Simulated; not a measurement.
`C#C[SiH2]S` and `C#C[SiH2][Te]C` differ in one atom or group.

PBE0-D4/def2-TZVP geometries, multiplicity 1. Each molecule was computed in one conformer, which needn't be the lowest.

Elements past krypton have def2 core potentials.

```csv
property,`C#C[SiH2]S`
HOMO–LUMO gap (PBE/def2-TZVPP) / eV,4.80
size of the dipole moment (B3LYP/def2-TZVPP) / D,0.73
HOMO energy (B3LYP/def2-TZVPP) / eV,-7.28
HOMO energy (PBE0/def2-TZVPP) / eV,-7.53
HOMO–LUMO gap (PBE0/def2-TZVPP) / eV,6.96
HOMO–LUMO gap (ωB97M-V/def2-TZVPP) / eV,11.07
```

Q: What does the change do to each property? (Best estimate.)

A: The calculation gave: 
| property | `C#C[SiH2][Te]C` | shift |
| --- | --- | --- |
| HOMO–LUMO gap (PBE/def2-TZVPP) / eV | 3.39 | -1.41 |
| size of the dipole moment (B3LYP/def2-TZVPP) / D | 1.42 | 0.69 |
| HOMO energy (B3LYP/def2-TZVPP) / eV | -5.95 | 1.33 |
| HOMO energy (PBE0/def2-TZVPP) / eV | -6.17 | 1.36 |
| HOMO–LUMO gap (PBE0/def2-TZVPP) / eV | 5.22 | -1.74 |
| HOMO–LUMO gap (ωB97M-V/def2-TZVPP) / eV | 9.09 | -1.98 |

With PBE0 the HOMO rises by 1.36 eV and the LUMO falls by 0.37 eV, so the gap narrows by about 1.73 eV. PBE moves the HOMO by 1.14 eV and ωB97M-V by 1.48 eV. Dipoles are sizes alone; their direction can turn.

B3LYP here is the variant with VWN-RPA as its local correlation; programs differ in this.

Spin–orbit coupling is left out; it splits and shifts lone-pair levels of the heavy atoms by tenths of an eV.

Positive LUMOs are unbound, so they and the gaps depend on the basis.

Wall times of runs on species here (8 to 11 atoms): PBE0-D4/def2-TZVPP single point (2 runs), 3.2 to 4.2 s each on 2 to 4 threads; B97M-V/def2-TZVPP single point, 12 s on 2 threads; wB97M-V/def2-TZVPP single point (2 runs), 13 to 15 s each on 2 to 4 threads; PBE0-D4/def2-TZVP relaxation (2 runs), 22 to 66 s each on 2 to 4 threads; PBE0-D4/def2-TZVP vibrational analysis, 2 min on 2 threads. The processor was Arm Neoverse V1. The hosts were shared with other jobs. The program was a development build.
